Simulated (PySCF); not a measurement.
# TiPh2Cl2: computed shieldings and shifts

TiPh2Cl2, C12H10Cl2Ti, point group C1.

Bonds: Ti1-C2, Ti1-C13, Ti1-Cl24, Ti1-Cl25, C2-C3, C2-C7, C3-C4, C4-C5, C5-C6, C6-C7, C13-C14, C13-C18, C14-C15, C15-C16, C16-C17, C17-C18. C3 carries H8; C4 carries H9; C5 carries H10; C6 carries H11; C7 carries H12; C14 carries H19; C15 carries H20; C16 carries H21; C17 carries H22; C18 carries H23.

GIAO calculations in PySCF on the PBE0-D3(BJ)/def2-SVP structure: isolated species, non-relativistic, equivalent atoms averaged; basis pcSseg-1 (pcSseg-2 on Ti).

(1) Give the isotropic shieldings (ppm) with B3LYP, PBE, PBE0.

(2) And the chemical shifts, against references computed in the same way?

(3) Which part of the shielding of Ti1 depends on the functional?

Results:

(1) 
```csv
atoms,environment,B3LYP,PBE,PBE0
Ti1,"Ti bonded to 2 C, 2 Cl",-1579,-1581,-1529
Cl24/Cl25,chlorine bonded to Ti,183,156,224
C2/C13,"carbon bonded to 2 C, Ti",-47.5,-37.4,-38.2
C5/C16,"carbon bonded to 2 C, H",39.7,43.4,45.1
C3/C7/C14/C18,"carbon bonded to 2 C, H",40.1,43.2,46.3
C4/C6/C15/C17,"carbon bonded to 2 C, H",47.0,49.7,52.6
H8/H12/H19/H23,hydrogen on a carbon bonded to 2 C,23.15,22.97,22.91
H10/H21,hydrogen on a carbon bonded to 2 C,24.11,23.92,23.85
H9/H11/H20/H22,hydrogen on a carbon bonded to 2 C,24.28,24.05,24.02
HOMO–LUMO gap (eV),–,4.11,2.74,4.52
```

(2) 
| atoms | nucleus, reference | B3LYP | PBE | PBE0 |
| --- | --- | --- | --- | --- |
| Ti1 | 49Ti, TiCl4 | 577 | 594 | 588 |
| Cl24/Cl25 | 35Cl, HCl | 748 | 778 | 720 |
| C2/C13 | 13C, TMS | 226.8 | 217.4 | 222.7 |
| C5/C16 | 13C, TMS | 139.5 | 136.7 | 139.3 |
| C3/C7/C14/C18 | 13C, TMS | 139.1 | 136.8 | 138.1 |
| C4/C6/C15/C17 | 13C, TMS | 132.3 | 130.3 | 131.8 |
| H8/H12/H19/H23 | 1H, TMS | 8.23 | 8.22 | 8.35 |
| H10/H21 | 1H, TMS | 7.27 | 7.28 | 7.41 |
| H9/H11/H20/H22 | 1H, TMS | 7.10 | 7.15 | 7.24 |

(3) Diamagnetic: B3LYP 1609, PBE 1610, PBE0 1608 ppm; paramagnetic: B3LYP -3188, PBE -3191, PBE0 -3136 ppm. The diamagnetic part, set mainly by inner electrons, hardly moves; the paramagnetic part goes with low-lying magnetically allowed excitations and carries the spread.

Wall time of the runs with 25 atoms in the input: B3LYP/pcSseg-1 Ti:pcSseg-2 NMR shielding, 89 s; PBE/pcSseg-1 Ti:pcSseg-2 NMR shielding, 92 s; PBE0/pcSseg-1 Ti:pcSseg-2 NMR shielding, 1.9 min. They ran on 2 threads of Intel Xeon 6975P-C. This isn't a like-for-like benchmark. The hosts were shared with other jobs.
